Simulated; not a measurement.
A geometry optimisation was started from the structure below. TeH2, start shape: linear.

```xyz
3

Te     0.0000     0.0000     0.0000
H      0.0000     0.0000     1.6909
H      0.0000     0.0000    -1.6909
```
Charge 0, spin multiplicity 1.

Q: Does this structure survive relaxation with frozen-core CCSD(T)/def2-TZVP with def2 ECPs, restricted as run, and what comes out?

A: After 4 energy evaluations the energy has fallen by 3.34 kcal/mol and the intended bonds are there, in a shape that is linear. The end point (D∞h): saddle of order 2, 2198i, 2198i cm⁻¹. The lowest imaginary mode moves mainly H2, H3. The symmetry of the start probably held the run here.
Pushed off the saddle, the structure relaxes by a further 79.2 kcal/mol and now the bonds are those of the previous point, in a shape that is bent, 90° (now against before: H–Te 1.65 against 1.60 Å; sorted bond angles differing by up to 90°). The end point (C2v): minimum.

Final distances Te1–H2 1.651 Å, Te1–H3 1.651 Å; angles at Te1 90°.

Frozen orbitals beyond the core potentials: 4. At the first point: The log notes that the restricted HF determinant, a minimum among restricted ones, is lowered by spin polarisation, as is common in HF with low-lying triplets, stretched bonds or diradicals. Bonds are judged by distance (1.2 times the sum of covalent radii, 1.32 for bridging hydrogen, 1.5 where pieces are held stiffly; atoms across a flat four-ring of two O, N, S or halogen bridges, and doubly bridged s-block atoms, are not joined).
